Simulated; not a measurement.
`C[O][Al]([CH3])[F]` + H–F → `[CH3][Al]([F])[F]` + CH₃OH at 600 K and 1 bar (ligand exchange at the Al–O bond).

Gas-phase electronic energies from the program, PBE0-D4/def2-TZVP geometries. CBS: MP2 limit from def2 TZ/QZ plus the TZ coupled-cluster correction, frozen cores. This one scheme is used for every species. One conformer a species, not always the lowest.

| species | CCSD(T)/CBS energy (Eh) | H − E (kJ/mol) | S (J/(mol·K)) |
| --- | --- | --- | --- |
| `C[O][Al]([CH3])[F]` | -496.83409 | 276.0 | 469.1 |
| H–F | -100.39570 | 42.3 | 194.0 |
| `[CH3][Al]([F])[F]` | -481.63134 | 154.1 | 396.0 |
| CH₃OH | -115.61712 | 163.6 | 277.3 |

H − E and S are ideal-gas, rigid-rotor, harmonic terms from PBE0-D4/def2-TZVP, for one conformer and one mirror image of each species. 1 Eh = 2625.50 kJ/mol, R = 8.31446 J/(mol·K).

Question: By hand: ΔE, ΔH, ΔS and ΔG.

Answer: ΔE = (-481.63134) + (-115.61712) − (-496.83409) − (-100.39570) = -0.01867 Eh = -49.0 kJ/mol. Δ(H − E) = 154.1 + 163.6 − 276.0 − 42.3 = -0.6, so ΔH = -49.6 kJ/mol. ΔS = 396.0 + 277.3 − 469.1 − 194.0 = 10.2 J/(mol·K). ΔG = -49.6 − 600 × (10.2)/1000 = -55.7 kJ/mol.

Question: By hand: the equilibrium constant, and the temperature at which ΔG would vanish if ΔH and ΔS stayed fixed.

Answer: log₁₀ K = −ΔG/(RT ln 10) = 4.8. ΔH and −TΔS have one sign here, so there is no such temperature.

The number of gas molecules stays the same, so ΔS is small and ΔH decides. A doubt of 5 kJ/mol in ΔE shifts log₁₀ K by 0.4 here. Other conformers and mirror images would add mixing entropy, several J/(mol·K) or more a flexible species. Modes under 60 cm⁻¹, often nearly free rotors, make the harmonic entropy too high. These are equilibria of isolated gas molecules and say nothing of rates. Largest T1 diagnostic: 0.012 (customary marks: 0.02 for closed shells, 0.045 for open ones).

ΔS is within the doubt of such terms, so its sign, and with it that verdict, could turn.

Wall-clock times of runs on species here (2 to 11 atoms): PBE0-D4/def2-TZVP relaxation (4 runs), 0.76 to 46 s each; PBE0-D4/def2-TZVP vibrational analysis (4 runs), 1.2 s to 1.7 min each. They ran on 2 to 4 threads of Arm Neoverse V2 (where recorded). Some hosts were shared, so the times are rough. The program was a development build.
